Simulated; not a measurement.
Species: C$_{2}$H$_{5}$Ge, charge 0, doublet. C2H5Ge (SMILES [CH]=[CH][GeH3], doublet).
B3LYP-D3(BJ)/def2-TZVP minimum from the program:
```xyz
8

Ge     0.6112    -0.2129    -0.1088
C     -1.1134     0.7469    -0.1246
C     -2.0925     0.4108     0.6583
H      0.8883    -0.8087    -1.5019
H      0.5349    -1.3353     0.9377
H      1.7474     0.7640     0.2477
H     -1.2029     1.5755    -0.8256
H     -2.2894    -0.3291     1.4201
```
Charge 0, spin multiplicity 2.

Wanted: atomisation energy (electronic, to ground-state atoms), in kcal/mol. Open shells are spin-unrestricted; no spin-orbit coupling. Cores are frozen in correlated methods (noble-gas shells, and filled d and f shells in the p block). No relativity. CBS(X,Y): correlation extrapolated as X^-3, Hartree-Fock from the larger set. A bracket is a step between two methods taken in the basis named. Double hybrids freeze cores in their MP2 part. For partners of very few electrons the exact lower level stands in for a higher one. The UHF reference of C2H5Ge ([CH]=[CH][GeH3], doublet) is spin-contaminated (<S^2> up to 0.17 over the pure value in the sets run).

CCSD(T)/CBS(cc-pVTZ,cc-pVQZ) + [CCSDT(Q) - CCSD(T)]/cc-pVDZ gives 626.5 kcal/mol.

Question: What does PBE/def2-TZVPD give here, and how do the other levels compare?

Answer: PBE gives 635.2 kcal/mol, 8.7 kcal/mol above it. Differences of the others: r2SCAN/def2-TZVPD 6.3; PBE0/def2-TZVPD 0.7; wB97M-V/def2-TZVPD -0.9; B2PLYP/def2-TZVPD -8.4; CCSD(T)/CBS(cc-pVTZ,cc-pVQZ) -1.0 kcal/mol.
